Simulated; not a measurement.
Values are calculated unless marked as measured or tabulated.
Species: Bk+. Configuration: [Rn] 5f9 7s1.

Level of theory: scalar-relativistic Kohn-Sham, LDA (Slater exchange, VWN5 correlation), spin-polarised, spherical densities, finite nucleus; open shells are filled with parallel spins first (spin-orbit coupling, left out, can overturn this in heavy ions); Fermi nuclear charge, rms radius 5.82 fm (estimated from 0.836 A^(1/3) + 0.57 fm) (a radial shooting solver on a logarithmic mesh with Libxc functionals).

Energy parts (eV):
part                       energy
total                  -871649.46
kinetic                1047872.77
electron-nucleus      -2227420.02
Hartree                 321625.74
exchange-correlation    -13727.96

Orbitals (lengths in bohr, moments of r in powers of bohr; r(90%) holds 90 % of the orbital's charge):
orbital  occ.  eigenvalue (eV)   <1/r>      <r>  r(90%)       <r^4>
1s up       1        -131968.9   135.1  0.01261  0.0235   1.474e-07
1s down     1        -131968.9   135.1  0.01261  0.0235   1.474e-07
2s up       1        -25196.34   31.90  0.05288  0.0828  0.00001964
2s down     1        -25196.30   31.90  0.05288  0.0828  0.00001964
2p up       3        -20542.49   25.85  0.05001  0.0819  0.00001888
2p down     3        -20542.45   25.85  0.05000  0.0819  0.00001888
3s up       1        -6473.271   11.70   0.1366   0.201   0.0006908
3s down     1        -6472.688   11.70   0.1366   0.201   0.0006907
3p up       3        -5197.127   10.02   0.1420   0.213   0.0008579
3p down     3        -5196.519   10.02   0.1420   0.213   0.0008578
3d up       5        -4174.626   9.235   0.1295   0.200   0.0006670
3d down     5        -4174.131   9.236   0.1295   0.200   0.0006669
4s up       1        -1702.695   5.127   0.2941   0.420     0.01359
4s down     1        -1702.260   5.127   0.2941   0.420     0.01359
4p up       3        -1286.505   4.446   0.3190   0.460     0.01938
4p down     3        -1286.100   4.446   0.3190   0.460     0.01937
4d up       5        -897.7954   4.014   0.3300   0.487     0.02395
4d down     5        -897.3495   4.015   0.3300   0.487     0.02392
4f up       7        -497.0034   3.677   0.3215   0.495     0.02532
4f down     7        -496.3856   3.677   0.3214   0.495     0.02525
5s up       1        -392.0679   2.357   0.6013   0.848      0.2283
5s down     1        -390.1893   2.362   0.6004   0.846      0.2270
5p up       3        -259.7489   2.014   0.6800   0.966      0.3837
5p down     3        -257.4161   2.019   0.6788   0.965      0.3812
5d up       5        -129.0157   1.684   0.7900    1.15      0.7572
5d down     5        -126.3107   1.688   0.7887    1.15      0.7545
6s up       1         -62.1507  0.9997    1.326    1.89       5.582
6s down     1         -59.6424  0.9924    1.334    1.90       5.744
6p up       3         -31.3178  0.7723    1.675    2.43       15.32
6p down     3         -29.3910  0.7622    1.693    2.46       16.07
5f up       7         -11.3564   1.103    1.226    1.99       8.479
7s up       1          -9.9173  0.3511    3.545    5.11       292.7
7s down     0          -8.8921  0.3421    3.648    5.31       337.9
5f down     2          -8.7419   1.085    1.261    2.08       10.71

The highest occupied level is 5f down at -8.742 eV. The configuration is held as typed, so some empty levels lie below it. Summed over all electrons, <r^2> = 69.67 bohr^2, which gives a Langevin (diamagnetic) susceptibility term of -55.2 x 10^-6 cm^3/mol. The spin density at the nucleus is 249.7 e/bohr^3 (1s 0.8, 2s -3.2, 3s -14.4, 4s 10.4, 5s -56.0, 6s 44.5, 7s 267.6). The electron density at the nucleus is 1.05e+07 e/bohr^3 (large components only).

The calculation behind this needed 2 s of wall time on one thread (processor not recorded).
